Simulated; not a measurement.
Consider the formal exchange of groups at the Si–N bond: `[OH][GeH2][NH][SiH](O)O` + `C[SiH](O)Cl` → `O[SiH](O)C[SiH](O)Cl` + `[NH2][GeH2][OH]`.

Calculated with an electronic-structure code (gas phase, PBE0-D4/def2-TZVP geometries, no zero-point term in ΔE). CCSD(T)/CBS adds triple-zeta CCSD(T) − MP2 to the extrapolated MP2 energy (def2 sets, frozen cores). DFT in def2-TZVPP. For Ge outer-core shells are correlated without core-valence functions, which leaves a few kJ/mol of doubt a bond. Scalar relativity is left out up to krypton. One conformer a species, not always the lowest.

`[OH][GeH2][NH][SiH](O)O`:

Z-matrix (Å, degrees):
```
Ge
N 1 1.825
O 1 1.799 2 107.8
H 1 1.537 2 108.5 3 -119.8
H 1 1.528 2 112.5 3 112.2
Si 2 1.714 1 122.5 3 -44.3
H 2 1.009 1 116.1 3 115.1
H 3 0.960 1 112.5 2 -73.1
O 6 1.644 2 105.3 1 126.1
O 6 1.633 2 107.6 1 2.2
H 6 1.480 2 115.3 1 -114.5
H 9 0.958 6 116.7 2 163.2
H 10 0.968 6 116.3 2 39.0
```

`C[SiH](O)Cl`:

Cartesian coordinates in Å:
```
C 1.099 0.448 0.066
Si -0.723 0.121 0.011
O -1.143 -1.316 0.672
Cl -1.305 0.177 -1.970
H 1.323 1.430 -0.357
H 1.455 0.425 1.099
H 1.650 -0.300 -0.508
H -1.512 1.134 0.741
H -0.845 -2.120 0.246
```

`O[SiH](O)C[SiH](O)Cl`:

```xyz
14

O    -1.316   -1.900    0.031
Si   -1.334   -0.298   -0.293
O    -1.375    0.626    1.088
C     0.219    0.275   -1.141
Si    1.680    0.360    0.002
O     1.386    1.361    1.250
Cl    2.013   -1.584    0.677
H    -0.490   -2.254    0.376
H    -2.573   -0.082   -1.073
H    -2.114    0.495    1.684
H     0.435   -0.392   -1.981
H     0.057    1.281   -1.545
H     2.946    0.783   -0.627
H     0.467    1.330    1.552
```

`[NH2][GeH2][OH]`:

Cartesian coordinates in Å:
```
N 1.135 -0.586 0.571
Ge -0.429 -0.114 -0.227
O -0.129 1.511 -0.888
H 1.333 -0.176 1.470
H 1.340 -1.574 0.586
H -1.650 0.015 0.717
H -0.684 -1.133 -1.350
H -0.917 2.057 -0.878
```

```tsv
level	ΔE (eV)
ωB97X-V	0.65
r2SCAN	0.66
```

Task: What does CCSD(T)/CBS give? (Estimate.)

Result: Computed: +0.67 eV. The listed levels differ from it by -0.02, -0.01 eV.

Largest T1 diagnostic among the species: 0.012.

In def2-TZVPP, CCSD(T) changes the Hartree–Fock value by −0.13 eV (the triples alone add −0.02 eV) and MP2 changes it by −0.13 eV. The D4 term adds −0.06 eV with B3LYP and −0.03 eV with PBE0; it sums over pairs of atoms, weighted by their polarisabilities, and B3LYP, whose exchange is more repulsive, gets the larger term.

B3LYP here is the variant with VWN-RPA as its local correlation; programs differ in this.

CCSD(T)/CBS has its own doubt, a few kJ/mol and more with outer-core shells, so smaller differences from it don't rank the levels.

Wall times of runs on species here (8 to 14 atoms): PBE0-D4/def2-TZVPP single point (4 runs), 2.5 to 12 s each on 2 threads, plus one NVIDIA H100 GPU for 2 of the runs; wB97X-V/def2-TZVPP single point (4 runs), 8 to 14 s each on 2 threads, plus one NVIDIA H100 GPU for 2 of the runs; CCSD(T)/def2-TZVPP single point (4 runs), 12 s to 1.9 min each on 2 threads, plus one NVIDIA H100 GPU for 2 of the runs; PBE0-D4/def2-TZVP relaxation (4 runs), 21 to 84 s each on 2 threads, plus one NVIDIA H100 GPU for 2 of the runs; PBE0-D4/def2-TZVP vibrational analysis (2 runs), 89 s to 2.5 min each on 2 threads. They ran on AMD EPYC 7R13 or Arm Neoverse V1 (where recorded). Some hosts and some GPUs were shared, so the times are rough. The program was a development build.
